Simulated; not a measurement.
Species: the tennessine anion Ts-. Configuration: [Rn] 5f14 6d10 7s2 7p6. Calculated with a radial shooting solver on a logarithmic mesh with Libxc functionals: scalar-relativistic Kohn-Sham, LDA (Slater exchange, Perdew-Wang correlation), spin-polarised, spherical densities, point nucleus; hard spherical wall at 2 bohr.

Normalised radial functions P(r) = r R(r), r in bohr:

r	6p	6d	6f
0.001093	0.0090	0.0001	0.0000
0.001435	0.0134	0.0001	0.0000
0.001868	0.0197	0.0002	0.0000
0.002452	0.0292	0.0005	0.0000
0.003193	0.0424	0.0010	0.0000
0.004191	0.0615	0.0019	0.0000
0.005457	0.0868	0.0037	0.0001
0.007163	0.1209	0.0072	0.0001
0.009402	0.1626	0.0139	0.0004
0.01224	0.2065	0.0258	0.0009
0.01607	0.2452	0.0472	0.0023
0.02092	0.2587	0.0815	0.0056
0.02746	0.2213	0.1349	0.0133
0.03576	0.1123	0.2033	0.0296
0.04694	-0.0729	0.2760	0.0635
0.06112	-0.2648	0.3120	0.1231
0.08023	-0.3451	0.2550	0.2196
0.1045	-0.1849	0.0666	0.3373
0.1371	0.1906	-0.2197	0.4344
0.1786	0.4636	-0.4103	0.4171
0.2344	0.2789	-0.2893	0.1977
0.3052	-0.2994	0.1479	-0.1911
0.4006	-0.6679	0.5647	-0.5729
0.5216	-0.2781	0.4882	-0.6460
0.6846	0.5997	-0.1321	-0.2732
0.8915	1.1584	-0.8268	0.3881
1.17	1.0836	-1.1521	1.0254
1.524	0.6183	-0.8934	1.0995
2	0.0000	0.0000	0.0000

6p: eigenvalue -8.723 eV, 4 radial nodes at r = 0.0426, 0.121, 0.269, 0.571 bohr, <r> = 1.03 bohr, 90 % of the charge inside 1.44 bohr. 6d: eigenvalue 65.085 eV, 3 radial nodes at r = 0.112, 0.282, 0.653 bohr, <r> = 1.17 bohr, 90 % of the charge inside 1.58 bohr. 6f (empty): eigenvalue 140.59 eV, 2 radial nodes at r = 0.270, 0.770 bohr, <r> = 1.25 bohr, 90 % of the charge inside 1.66 bohr.

Run time: the run behind this needed 0.29 s of wall time on one thread (processor not recorded).
